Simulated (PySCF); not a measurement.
Molfile (atoms numbered from 1):
```
C6H10GaNS
     RDKit          3D

 19 19  0  0  0  0  0  0  0  0999 V2000
    3.4589   -0.7033   -0.6803 C   0  0  0  0  0  0  0  0  0  0  0  0
    2.9956    0.4477    0.6427 S   0  0  0  0  0  0  0  0  0  0  0  0
    1.2246    0.3471    0.4981 C   0  0  0  0  0  0  0  0  0  0  0  0
    0.5270    1.1979   -0.3633 C   0  0  0  0  0  0  0  0  0  0  0  0
   -0.8568    1.0980   -0.4307 C   0  0  0  0  0  0  0  0  0  0  0  0
   -1.5424    0.2182    0.3048 N   0  0  0  0  0  0  0  0  0  0  0  0
   -3.6521    0.0576    0.0898 Ga  0  0  0  0  0  4  0  0  0  0  0  0
   -0.8877   -0.5904    1.1425 C   0  0  0  0  0  0  0  0  0  0  0  0
    0.4955   -0.5592    1.2719 C   0  0  0  0  0  0  0  0  0  0  0  0
    3.0820   -1.7155   -0.4778 H   0  0  0  0  0  0  0  0  0  0  0  0
    3.0977   -0.3541   -1.6577 H   0  0  0  0  0  0  0  0  0  0  0  0
    4.5576   -0.7255   -0.6920 H   0  0  0  0  0  0  0  0  0  0  0  0
    1.0599    1.9329   -0.9688 H   0  0  0  0  0  0  0  0  0  0  0  0
   -1.4496    1.7432   -1.0848 H   0  0  0  0  0  0  0  0  0  0  0  0
   -3.7181   -1.0310   -1.0598 H   0  0  0  0  0  0  0  0  0  0  0  0
   -3.9979   -0.4233    1.5594 H   0  0  0  0  0  0  0  0  0  0  0  0
   -3.9556    1.5583   -0.3188 H   0  0  0  0  0  0  0  0  0  0  0  0
   -1.5046   -1.2775    1.7283 H   0  0  0  0  0  0  0  0  0  0  0  0
    1.0032   -1.2276    1.9692 H   0  0  0  0  0  0  0  0  0  0  0  0
  1  2  1  0
  2  3  1  0
  3  4  2  0
  4  5  1  0
  5  6  2  0
  6  7  1  0
  6  8  1  0
  8  9  2  0
  9  3  1  0
  1 10  1  0
  1 11  1  0
  1 12  1  0
  4 13  1  0
  5 14  1  0
  7 15  1  0
  7 16  1  0
  7 17  1  0
  8 18  1  0
  9 19  1  0
M  CHG  2   6   1   7  -1
M  END
```

Geometry: PBE0-D3(BJ)/def2-SVP; GIAO shifts from PySCF 2.14.0 with density-fitted response routines, gas phase, non-relativistic, averaged over equivalent atoms.

At B3LYP/pcSseg-1 (234 basis functions, 54 s wall time on 1 thread of an Arm Neoverse V1, shared host):
```json
{"atoms": "C3", "δ (ppm)": "163.2"}
{"atoms": "C5/C8", "δ (ppm)": "155.5"}
{"atoms": "C4/C9", "δ (ppm)": "139.1"}
{"atoms": "C1", "δ (ppm)": "29.1"}
{"atoms": "S2", "δ (ppm)": "29.6"}
{"atoms": "N6", "δ (ppm)": "307.2"}
{"atoms": "Ga7", "δ (ppm)": "223.1"}
{"atoms": "H14/H18", "δ (ppm)": "8.73"}
{"atoms": "H13/H19", "δ (ppm)": "7.64"}
{"atoms": "H15/H16/H17", "δ (ppm)": "4.69"}
{"atoms": "H10/H11/H12", "δ (ppm)": "2.31"}
```

Referencing at the same level of theory: TMS for ¹³C (179.24 ppm) and ¹H (31.38 ppm); CS2 for ³³S (485.41 ppm); ¹⁵N (263.54 ppm) vs NH3; ⁷¹Ga (1691.10 ppm) against GaH4-.

What do these become at PBE0/pcSseg-1?

## Answers


```
      atoms  δ at PBE0/pcSseg-1  change
         C3               161.1    -2.1
      C5/C8               155.2    -0.3
      C4/C9               138.6    -0.5
         C1                27.9    -1.2
         S2                 6.4   -23.2
         N6               301.4    -5.8
        Ga7               224.1    +1.0
    H14/H18                8.84   +0.11
    H13/H19                7.76   +0.12
H15/H16/H17                4.71   +0.02
H10/H11/H12                2.29   -0.02
```

Scale: ¹³C (σ = 184.41 ppm) and ¹H (σ = 31.27 ppm) vs TMS; ³³S (σ = 495.66 ppm) vs CS2; ¹⁵N (σ = 265.67 ppm) vs NH3; ⁷¹Ga (σ = 1710.18 ppm) against GaH4- (reference shieldings calculated alike).

The largest change is at S2 (sulfide sulfur). Cost: 234 basis functions, 68 s wall time on 1 thread of an Arm Neoverse V1, shared host. The order of the carbon signals is the same at both levels.

Relativistic effects, spin–orbit coupling among them, are left out; they matter for Ga and for the light atoms bonded to it. Experimental scales use liquid or dissolved standards, which lie at an offset from isolated NH3 (liquid NH3: subtract about 20 ppm). Unscaled 15N shifts of sp2 nitrogen come out 20 to 40 ppm too high even then.
